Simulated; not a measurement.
Calculated with an electronic-structure code (gas phase, PBE0-D4/def2-TZVP geometries, no zero-point term in ΔE). CBS: MP2 limit from def2 TZ/QZ plus the TZ coupled-cluster correction, frozen cores. This one scheme is used for every species. DFT in def2-TZVPP. B3LYP here is the variant with VWN-RPA as its local correlation; programs differ in this. Each species was taken in one conformer, which may not be the lowest.

Reaction (substitution at a C–C bond): `FCC(F)OC(F)F` + `N[SiH](O)F` → `N[SiH](F)OCF` + `FCOC(F)F`

`FCC(F)OC(F)F`:

Cartesian coordinates in Å:
```
F -1.525 -2.345 0.312
C -1.305 -1.154 -0.330
C -0.173 -0.427 0.349
F -0.538 -0.081 1.626
O 0.064 0.721 -0.393
C 1.213 1.397 -0.080
F 1.180 2.542 -0.759
F 2.294 0.696 -0.493
H -2.211 -0.544 -0.283
H -1.039 -1.349 -1.372
H 0.722 -1.052 0.432
H 1.319 1.595 0.991
```

`N[SiH](O)F`:

```xyz
8

N    -0.548    0.245    1.024
Si    0.027   -0.391   -0.444
O     0.895    0.724   -1.254
F     0.903   -1.653   -0.011
H    -0.736   -0.361    1.805
H    -1.111    1.078    1.052
H    -0.961   -0.873   -1.425
H     1.531    1.233   -0.746
```

`N[SiH](F)OCF`:

Z-matrix (Å, degrees):
```
Si
F 1 1.601
O 1 1.644 2 105.3
N 1 1.682 2 115.1 3 116.3
H 1 1.472 2 106.0 3 -122.1
C 3 1.374 1 125.5 2 -36.2
H 4 1.005 1 122.1 2 88.0
H 4 1.006 1 123.2 2 -75.8
F 6 1.376 3 110.2 1 -70.4
H 6 1.095 3 111.9 1 48.6
H 6 1.092 3 108.4 1 172.2
```

`FCOC(F)F`:

Cartesian coordinates in Å:
```
F -0.936 1.525 0.709
C -0.978 0.602 -0.304
O 0.304 0.244 -0.684
C 0.974 -0.555 0.202
F 2.225 -0.659 -0.244
F 0.432 -1.795 0.217
H -1.442 1.062 -1.176
H -1.550 -0.258 0.056
H 0.971 -0.167 1.225
```

```csv
level,ΔE (kJ/mol),difference from CCSD(T)/CBS
PBE0-D4,30.3,-4.7
PBE,28.5,-6.5
B3LYP,26.0,-9.0
HF/def2-TZVPP,23.9,-11.1
MP2/def2-TZVPP,34.3,-0.7
SCS-MP2/def2-TZVPP,30.7,-4.3
CCSD(T)/def2-TZVPP,32.1,-2.9
HF/def2-QZVPP,23.7,-11.3
SCS-MP2/def2-QZVPP,32.5,-2.5
HF/CBS(def2),23.6,-11.4
CCSD(T)/CBS,35.0,0
```

Largest T1 diagnostic among the species: 0.012.

In def2-TZVPP, CCSD(T) changes the Hartree–Fock value by +8.1 kJ/mol (the triples alone add +0.2 kJ/mol) and MP2 changes it by +10.3 kJ/mol.

CCSD(T)/CBS has its own doubt, a few kJ/mol and more with outer-core shells, so smaller differences from it don't rank the levels.

Wall-clock times of runs on species here (8 to 12 atoms): PBE0-D4/def2-TZVPP single point (4 runs), 1.8 to 3.3 s each on 2 to 4 threads, plus one NVIDIA H100 GPU for one of the runs; MP2/def2-QZVPP single point (3 runs), 4.6 to 25 s each on 2 to 4 threads, plus one NVIDIA H100 GPU for one of the runs; PBE0-D4/def2-TZVP relaxation (4 runs), 13 to 51 s each on 2 to 4 threads, plus one NVIDIA H100 GPU for one of the runs; PBE0-D4/def2-TZVP vibrational analysis (2 runs), 80 to 84 s each on 2 to 4 threads. They ran on AMD EPYC 7R13 or Arm Neoverse V2. The hosts and some GPUs were shared, and the program was a development build.
